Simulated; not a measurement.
Polarisability of neutral cadmium, [Kr] 4d10 5s2, at imaginary frequency. Method: scalar-relativistic Kohn-Sham, LB94 model potential, spin-polarised, spherical densities, finite nucleus; Fermi nuclear charge, rms radius 4.6087 fm; computed with a radial shooting solver on a logarithmic mesh with Libxc functionals. Response by self-consistent Sternheimer equations with the Hartree and adiabatic LDA kernel, the relativistic mass of each level held fixed and spin-orbit coupling left out.

w (hartree),alpha1(iw) (bohr^3),alpha2(iw) (bohr^5)
0.00266,34.19,249.0
0.0143,34.09,248.7
0.0360,33.56,246.7
0.0697,31.96,240.5
0.118,28.62,226.1
0.186,23.49,199.7
0.280,17.66,161.0
0.413,12.48,116.5
0.605,8.527,75.81
0.892,5.679,44.90
1.35,3.610,24.41
2.12,2.077,12.03
3.59,0.9886,5.096
6.94,0.3450,1.619
17.5,0.07501,0.2845

Static values: alpha1 = 34.19 bohr^3 (5.067 angstrom^3; uncoupled 65.85), alpha2 = 249.0 bohr^5, alpha3 = 3431 bohr^7. C6 = 279.0, C8 = 11240, triple-dipole C9 = 6511 atomic units. One-pole (London) frequency 4 C6 / (3 alpha1^2) = 0.318 hartree, against 0.384 for minus the highest occupied eigenvalue. Recommended static value: 46 bohr^3 (Schwerdtfeger and Nagle, 2023 table).

The calculation behind this took 3.8 s (wall time) on one thread (processor not recorded).
